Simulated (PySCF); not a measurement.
Zero-point energy (kcal/mol) of eight silicon and germanium compounds: PBE-D3(BJ) beside PBE0-D3(BJ), computed with PySCF for isolated molecules in the bases named; differences from unrounded values. The eight are the first of their class met in an unordered collection, after screening for sound electronic states; none was chosen by its value. Each level has its own optimised geometry.

| molecule | basis | PBE0-D3(BJ) | PBE-D3(BJ) | difference |
|---|---|---|---|---|
| CH6ClFSi2, SMILES F[Si@H](Cl)C[SiH3] | def2-SVP | 41.40 | 40.07 | -1.33 |
| C2H6F2Si, SMILES [SiH](F)(F)CC | def2-SVP | 50.56 | 48.95 | -1.61 |
| Si(Cl)2(SiH3)2 (Cl₂H₆Si₃), SMILES [SiH3][Si](Cl)([SiH3])Cl | def2-SVP | 33.84 | 32.72 | -1.12 |
| C2H7FSi3, SMILES F[SiH2]C#C[SiH2][SiH3] | def2-SVP | 45.47 | 43.92 | -1.55 |
| Si(H)(Et)(OH)2 (C2H8O2Si), SMILES CC[SiH](O)O | def2-SVP | 64.40 | 62.31 | -2.09 |
| C₃H₄Cl₂Si, SMILES C#C[Si](C)(Cl)Cl | def2-SVP | 37.84 | 36.61 | -1.23 |
| CH4ClFOSi2, SMILES Cl[SiH2]C([SiH2]F)=O | def2-SVP | 29.94 | 28.68 | -1.26 |
| C2H10FNSi2, SMILES CC[SiH2][Si@@H](N)F | def2-SVP | 76.08 | 73.65 | -2.42 |

PBE-D3(BJ) lies below PBE0-D3(BJ) in 8 and above it in 0 of the eight; the mean signed difference is -1.58 and the largest -2.42 kcal/mol.
